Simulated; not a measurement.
2 `[Cu][Br]` → `[Cu][Cu]` + Br₂ at 700 K and 1 bar (formal exchange of groups at a Cu–Br bond).

Isolated molecules relaxed with PBE0-D4/def2-TZVP; ΔE leaves out vibrations. CBS: MP2 limit from def2 TZ/QZ plus the TZ coupled-cluster correction, frozen cores. For Br outer-core shells are correlated without core-valence functions, which leaves a few kJ/mol of doubt a bond. Scalar relativity is left out up to krypton.

```json
{"species": "`[Cu][Br]`", "CCSD(T)/CBS energy (Eh)": "-4212.85462", "H − E (kJ/mol)": "26.4", "S (J/(mol·K))": "280.2"}
{"species": "`[Cu][Cu]`", "CCSD(T)/CBS energy (Eh)": "-3278.98409", "H − E (kJ/mol)": "26.3", "S (J/(mol·K))": "274.1"}
{"species": "Br₂", "CCSD(T)/CBS energy (Eh)": "-5146.62008", "H − E (kJ/mol)": "26.4", "S (J/(mol·K))": "276.4"}
```

H − E and S are ideal-gas, rigid-rotor, harmonic terms from PBE0-D4/def2-TZVP. 1 Eh = 2625.50 kJ/mol, R = 8.31446 J/(mol·K).

Question: By hand: ΔE, ΔH, ΔS and ΔG.

Answer: ΔE = (-3278.98409) + (-5146.62008) − 2 × (-4212.85462) = 0.10507 Eh = 275.9 kJ/mol. Δ(H − E) = 26.3 + 26.4 − 2 × 26.4 = -0.1, so ΔH = 275.8 kJ/mol. ΔS = 274.1 + 276.4 − 2 × 280.2 = -9.9 J/(mol·K). ΔG = 275.8 − 700 × (-9.9)/1000 = 282.7 kJ/mol.

Question: By hand: the equilibrium constant, and the temperature at which ΔG would vanish if ΔH and ΔS stayed fixed.

Answer: log₁₀ K = −ΔG/(RT ln 10) = -21.1. ΔH and −TΔS have one sign here, so there is no such temperature.

The number of gas molecules stays the same, so ΔS is small and ΔH decides. A doubt of 5 kJ/mol in ΔE shifts log₁₀ K by 0.4 here. These are equilibria of isolated gas molecules and say nothing of rates. Largest T1 diagnostic: 0.027 (customary marks: 0.02 for closed shells, 0.045 for open ones).

Wall-clock times of runs on species here (2 atoms): PBE0-D4/def2-TZVP relaxation (3 runs), 1.1 to 8.5 s each; PBE0-D4/def2-TZVP vibrational analysis (3 runs), 4.8 to 14 s each. They ran on 2 to 4 threads of AMD EPYC 7R13 or Arm Neoverse V1. The hosts were shared with other jobs. The program was a development build.
